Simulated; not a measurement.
Trend from Rf to Hs: ionisation energy by Delta-SCF between NIST ground configurations, and size. Method: scalar-relativistic Kohn-Sham, LDA (Slater exchange, Perdew-Wang correlation), spin-polarised, spherical densities, point nucleus; open shells are filled with parallel spins first (spin-orbit coupling, left out, can overturn this in heavy ions); computed with a radial shooting solver on a logarithmic mesh with Libxc functionals.

| species | configuration | configuration of the ion | IE (eV) | NIST (eV) | kind | -e(HOMO) (eV) | outermost | <r> outermost (bohr) | r at 0.001 e/bohr^3 (bohr) |
|---|---|---|---|---|---|---|---|---|---|
| Rf | [Rn] 5f14 6d2 7s2 | [Rn] 5f14 6d1 7s2 | 6.112 | 6.02 | theory | 2.626 (6d) | 7s | 3.30 | 4.95 |
| Db | [Rn] 5f14 6d3 7s2 | [Rn] 5f14 6d2 7s2 | 7.319 | 6.8 | theory | 3.569 (6d) | 7s | 3.18 | 4.87 |
| Sg | [Rn] 5f14 6d4 7s2 | [Rn] 5f14 6d3 7s2 | 8.472 | 7.8 | semi-emp. | 4.483 (6d) | 7s | 3.07 | 4.78 |
| Bh | [Rn] 5f14 6d5 7s2 | [Rn] 5f14 6d4 7s2 | 9.590 | 7.7 | semi-emp. | 5.381 (6d) | 7s | 2.98 | 4.69 |
| Hs | [Rn] 5f14 6d6 7s2 | [Rn] 5f14 6d5 7s2 | 8.389 | 7.6 | semi-emp. | 4.239 (6d) | 7s | 2.84 | 4.61 |

Reference values: NIST Atomic Spectra Database (exp. = measured, semi-emp. = semi-empirical, theory = theoretical value adopted there). Open shells are spherical and high-spin; term and fine-structure splittings are not resolved. Spin-orbit splitting is averaged out at the scalar-relativistic level.

Cost: 10 timed runs behind this needed 0.51 to 0.55 s of wall time each (median 0.53 s), on one thread (processor not recorded).
